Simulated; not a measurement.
Values are calculated unless marked as measured or tabulated.
Cu III, configuration [Ar] 3d9. Code: a radial shooting solver on a logarithmic mesh with Libxc functionals. Model: non-relativistic Kohn-Sham, PBE, spin-polarised, spherical densities, point nucleus; open shells are filled with parallel spins first.

Local quantities along the radius. ELF = 1/(1 + alpha^2) is the electron localisation function; alpha = (tau - tau_W)/tau_unif compares the Pauli kinetic energy density with that of the uniform gas (summed over spins).

```
   r/bohr * ELF (the largest magnitude, 1, reaches the edge; | marks zero)
  0.00386 |                                                      *
 0.004387 |                                                      *
 0.005027 |                                                      *
 0.005759 |                                                      *
 0.006545 |                                                      *
 0.007499 |                                                      *
 0.008591 |                                                      *
 0.009764 |                                                      *
  0.01119 |                                                      *
  0.01282 |                                                      *
  0.01457 |                                                      *
  0.01669 |                                                      *
  0.01897 |                                                      *
  0.02173 |                                                      *
   0.0249 |                                                      *
   0.0283 |                                                     *
  0.03242 |                                                     *
  0.03714 |                                                   *
  0.04221 |                                                *
  0.04836 |                                           *
  0.05541 |                                  *
  0.06298 |                        *
  0.07215 |                 *
    0.082 |               *
  0.09395 |                *
   0.1076 |                      *
   0.1223 |                              *
   0.1402 |                                     *
   0.1606 |                                          *
   0.1825 |                                           *
   0.2091 |                                          *
   0.2376 |                                     *
   0.2723 |                           *
   0.3119 |               *
   0.3545 |          *
   0.4062 |             *
   0.4653 |                       *
   0.5289 |                                 *
   0.6059 |                                       *
   0.6942 |                                         *
    0.789 |                                         *
   0.9039 |                                      *
    1.027 |                                 *
    1.177 |                          *
    1.348 |                 *
    1.533 |          *
    1.756 |     *
    2.012 |  *
    2.286 | *
     2.62 |*
    3.001 *
    3.411 *
    3.908 *
    4.441 *
    5.089 *
```

On this mesh the ELF has minima near r = 0.082, 0.35 bohr, which separate the shells, and maxima near 0.18 (0.81), 0.69 (0.77).

The calculation behind this needed 0.17 s of wall time on one thread of Intel Xeon Platinum 8375C. The host was shared, so the time is rough.
